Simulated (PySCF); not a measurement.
Isomers of C7H9FO, from PBE0-D3(BJ)/def2-SVP geometry optimisation, gas phase in PySCF. One conformer each, no zero-point energy, no frequencies.

Task: Which isomer lies lowest at this level?
A. `[O:1]=[CH:2][C@@:3]12[CH2:4][CH2:5][C@@H:6]1[CH2:7][C@H:8]2[F:9]` with O1–C2–C3–C4 -7°: A = 2042, B = 1812, C = 1154 MHz, dipole 3.11 D
B. `[O:1]=[CH:2][C@@:3]12[CH2:4][CH2:5][C@@H:6]1[CH2:7][C@@H:8]2[F:9]` with O1–C2–C3–C4 158°: A = 2067, B = 1662, C = 1295 MHz, dipole 2.99 D
C. `[CH3:1][C@H:2]1[CH2:3][CH:4]=[C:5]([F:6])[C:7](=[O:8])[CH2:9]1` with C1–C2–C3–C4 174°, C2–C3–C4–C5 -21°, C4–C5–C7–O8 179°, C5–C7–C9–C2 33°: A = 2927, B = 1255, C = 911.8 MHz, dipole 4.43 D
D. `O=C1C[C@@H]2CC[C@H]1[C@H]2F`: A = 2832, B = 1476, C = 1431 MHz, dipole 1.99 D

Result: D. That is `O=C1C[C@@H]2CC[C@H]1[C@H]2F`, 9.4 kcal/mol below the next.

```csv
SMILES,mapped SMILES,E (Eh),relative (kcal/mol),relative (kJ/mol),dipole (D)
O=C1C[C@@H]2CC[C@H]1[C@H]2F,[O:1]=[C:2]1[CH2:3][C@@H:4]2[CH2:5][CH2:6][C@H:7]1[C@H:8]2[F:9],-446.42048,0.0,0.0,1.99
C[C@H]1CC=C(F)C(=O)C1,[CH3:1][C@H:2]1[CH2:3][CH:4]=[C:5]([F:6])[C:7](=[O:8])[CH2:9]1,-446.40553,9.4,39.3,4.43
O=C[C@@]12CC[C@@H]1C[C@@H]2F,[O:1]=[CH:2][C@@:3]12[CH2:4][CH2:5][C@@H:6]1[CH2:7][C@@H:8]2[F:9],-446.35674,40.0,167.4,2.99
O=C[C@@]12CC[C@@H]1C[C@H]2F,[O:1]=[CH:2][C@@:3]12[CH2:4][CH2:5][C@@H:6]1[CH2:7][C@H:8]2[F:9],-446.35440,41.5,173.5,3.11
```

As drawn, the highest has a four-membered ring and a quaternary carbon, which the lowest lacks.

Timing: 4 timed runs behind this (PBE0-D3(BJ)/def2-SVP geometry optimisation; inputs of 18 atoms) took 60 s to 2.6 min of wall time each, on one thread (processor not recorded).
